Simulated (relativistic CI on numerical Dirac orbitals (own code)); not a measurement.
**Ts XC: sensitivity of the levels to the model**

Base calculation: Dirac-Coulomb-Breit CI, KLI orbitals optimised for each configuration, model QED, unscaled Slater integrals.

Configurations in the expansion (outside the closed core [Ne]): 3s²3p⁶3d¹⁰, 3s²3p⁶3d⁹4s, 3s²3p⁶3d⁹4p, 3s²3p⁶3d⁹4d, 3s²3p⁶3d⁸4s², 3s²3p⁵3d¹⁰4s, 3s²3p⁶3d⁹4f, 3s²3p⁶3d⁸4s4p, 3s²3p⁵3d¹⁰4p, 3s²3p⁶3d⁸4s4d, 3s²3p⁶3d⁸4p², 3s²3p⁶3d⁹5s, 3s²3p⁵3d⁹4s², 3s²3p⁵3d¹⁰4d, 3s²3p⁶3d⁹5p, 3s²3p⁶3d⁸4p4d, 3s²3p⁵3d¹⁰4f, 3s²3p⁵3d⁹4s4p, 3s²3p⁶3d⁹5d, 3s²3p⁶3d⁹5f, 3s²3p⁶3d⁹5g, 3s3p⁶3d¹⁰4s, 3s²3p⁶3d⁸4d², 3s²3p⁵3d⁹4s4d, 3s²3p⁵3d⁹4p², 3s²3p⁴3d¹⁰4s², 3s²3p⁶3d⁹6s, 3s3p⁶3d⁹4s², 3s²3p⁶3d⁹6p, 3s²3p⁵3d¹⁰5s, 3s3p⁶3d¹⁰4p, 3s²3p⁵3d⁹4p4d, 3s²3p⁶3d⁹6d, 3s²3p⁴3d¹⁰4s4p, 3s²3p⁵3d¹⁰5p, 3s²3p⁵3d⁹4d². Levels of other configurations are missing.

Variants: (1) P86 correlation estimate; (2) QED terms removed; (3) non-relativistic limit. Shifts of the energy above 3s²3p⁶3d¹⁰ ¹S0, in eV, for the lowest level and the first level of each name with at least 55 % of one term (blank where a level changes its place among those of its configuration and J or its character, or is not in the variant):

```tsv
Level	Base	Δ(1)	Δ(2)	Δ(3)
3s²3p⁶3d¹⁰ ¹S0	0.00	0.00	0.00	0.00
3s²3p⁶3d⁹4s ³D3	4191.58	+1.45	-9.79	+1712.31
3s²3p⁶3d⁹4s ¹D2	4196.09	+1.45	-9.79	
3s²3p⁶3d⁹4s ³D1	4774.22	+1.45	-10.83	+1129.68
3s²3p⁶3d⁹4s ³D2	4776.34	+1.45	-10.83	
3s²3p⁶3d⁹4p ³F°2	4986.23	+1.50	-4.04	+1073.63
3s²3p⁵3d¹⁰4s ³P°2	5498.18	+1.82	-3.66	+1049.81
3s²3p⁵3d¹⁰4s ¹P°1	5505.21	+1.82	-3.66	
3s²3p⁶3d⁹4p ³F°4	5700.20	+1.50	-2.63	+359.66
3s²3p⁶3d⁹4p ¹P°1	5709.89	+1.50	-2.66	+360.16
3s²3p⁶3d⁹4p ³D°3	5710.38	+1.50	-2.64	
3s²3p⁶3d⁹4d ¹P1	6214.40	+1.70	-0.31	+107.82
3s²3p⁶3d⁹4d ³G5	6217.06	+1.70	-0.31	+104.11
3s²3p⁶3d⁹4d ³D3	6225.74	+1.70	-0.31	+99.63
3s²3p⁶3d⁹4d ³F4	6229.12	+1.70	-0.31	
3s²3p⁶3d⁹4p ³P°0	6278.41	+1.50	-3.66	-225.31
3s²3p⁶3d⁹4d ³P0	6284.57	+1.70	-0.32	+37.72
3s²3p⁶3d⁹4f ³P°0	6499.94	+1.10	+0.06	+100.88
3s²3p⁶3d⁹4f ³P°1	6507.72	+1.10	+0.05	+93.11
3s²3p⁶3d⁹4d ³G3	6579.12	+1.70	-0.98	
3s²3p⁶3d⁹4d ³D1	6579.62	+1.70	-0.98	
3s²3p⁶3d⁹4f ³H°6	6581.39	+1.10	-0.17	+32.02
```

At this charge energies of transitions that change n are usually good to better than 1 %, and those within a shell (Δn = 0) to a few per cent.

Ionisation energy from the two ground configurations alone: base 13679 eV.

LS names give the leading component of a level, which can be under half, so a name can repeat, a term be missing and a line seem to break the LS rules.

Cost: 4 timed runs behind this took 1.8 to 5.1 s of wall time each, on one thread (processor not recorded).
